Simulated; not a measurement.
Input:

Input:
```yaml
crystal:
  periodic: [false, false, false]
  atoms:
    - {symbol: Sb, position_ang: [0.21348782, 0.15155298, -0.00564657]}
    - {symbol: F, position_ang: [-1.38497171, -0.98317830, 0.03663131]}
    - {symbol: F, position_ang: [-1.11370954, 1.75804384, 0.09439721]}
    - {symbol: F, position_ang: [1.28891696, -1.63366576, -0.09903129]}
basis:
  gaussian:
    orbitals: def2-TZVPD
hamiltonian:
  xc: {name: HSE06}
total_charge: -1
magnetization: {spin_polarized: true, initial_magnetization: 1}
output: {forces: true}
```

### Question
Which total energy does the run end on?

### Answer
-539.77163 Eh (HSE06/def2-TZVPD). The basis has 176 functions.
